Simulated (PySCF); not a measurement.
Job file and geometry (Å, from GFN2-xTB) of an NMR shielding run on `InChI=1S/C4H6BN/c1-3-5(6)4-2/h1,4H,2,6H2`, GIAO PBE0/pcSseg-1 NMR shielding, non-relativistic, gas phase in PySCF; density fitting, a coarse starting grid and PySCF grid level 2 are the driver's defaults:

```
$ OMP_NUM_THREADS=1 python probes_run.py task.json out

{"job": {"kind": "nmr", "xc": "PBE0", "basis": "pcSseg-1"}, "charge": 0, "multiplicity": 1}
C     -1.652396     1.976790    -0.096959
C     -1.104276     0.907370    -0.042113
B     -0.401834    -0.441042     0.023110
N     -1.166112    -1.599371     0.084337
C      1.158875    -0.537686     0.019458
C      1.978397     0.506120    -0.035983
H     -2.129600     2.913350    -0.141597
H     -0.765733    -2.521083     0.132778
H     -2.172083    -1.602899     0.087443
H      1.606669    -1.526867     0.062919
H      1.594598     1.513206    -0.080235
H      3.054693     0.411426    -0.039187
```

**Question.** Write the output of this run.

**Answer.** 
```
coarse grid: 10216 points
cycle   1  E = -235.1955373641  dE =  6.895e-01  |g| = 4.906e-01  |ddm| = 3.097e+00
cycle   2  E = -235.1743198761  dE =  2.122e-02  |g| = 5.745e-01  |ddm| = 9.531e-01
cycle   3  E = -235.2494146415  dE = -7.509e-02  |g| = 1.959e-01  |ddm| = 5.369e-01
cycle   4  E = -235.2592868983  dE = -9.872e-03  |g| = 2.683e-02  |ddm| = 1.418e-01
cycle   5  E = -235.2593955867  dE = -1.087e-04  |g| = 1.639e-02  |ddm| = 2.587e-02
cycle   6  E = -235.2594577700  dE = -6.218e-05  |g| = 2.976e-03  |ddm| = 1.252e-02
cycle   7  E = -235.2594597122  dE = -1.942e-06  |g| = 8.131e-04  |ddm| = 2.648e-03
final grid: 99264 points
cycle   8  E = -235.2918120340  dE = -2.712e-05  |g| = 7.473e-03  |ddm| = 2.629e-02
cycle   9  E = -235.2918088545  dE =  3.179e-06  |g| = 8.574e-03  |ddm| = 1.090e-02
cycle  10  E = -235.2918249897  dE = -1.614e-05  |g| = 1.287e-03  |ddm| = 5.514e-03
cycle  11  E = -235.2918253789  dE = -3.892e-07  |g| = 3.247e-04  |ddm| = 1.031e-03
cycle  12  E = -235.2918253967  dE = -1.779e-08  |g| = 1.919e-04  |ddm| = 3.245e-04
cycle  13  E = -235.2918254058  dE = -9.155e-09  |g| = 2.997e-05  |ddm| = 1.381e-04
cycle  14  E = -235.2918254060  dE = -2.165e-10  |g| = 7.912e-06  |ddm| = 2.978e-05
converged SCF energy = -235.2918254060

GIAO shielding tensors (ppm)
atom      isotropic    diamagn.    paramagn.     s11        s22        s33       span
  0 C       85.106     262.186    -177.079     13.831     14.707    226.780    212.949
  1 C       94.389     256.759    -162.370     -9.278     -1.744    294.187    303.465
  2 B       73.375     192.481    -119.106     38.419     67.168    114.538     76.119
  3 N      154.827     316.098    -161.271     58.971    199.478    206.031    147.060
  4 C       41.096     258.049    -216.953    -79.127     32.398    170.018    249.145
  5 C       39.404     254.038    -214.634    -84.975     38.714    164.473    249.448
  6 H       29.385      33.821      -4.436     24.763     25.391     38.001     13.237
  7 H       27.787      30.355      -2.567     23.025     25.690     34.647     11.622
  8 H       27.558      29.675      -2.117     22.586     25.778     34.310     11.725
  9 H       25.329      31.449      -6.119     22.284     25.031     28.674      6.390
 10 H       25.020      31.930      -6.910     22.020     24.134     28.906      6.886
 11 H       25.198      28.906      -3.708     22.592     24.888     28.115      5.522
```

Size and cost of the density-fitted run: 132 basis functions, 27 s wall time on 1 thread of an Arm Neoverse N1, shared host; peak memory 0.6 GiB.
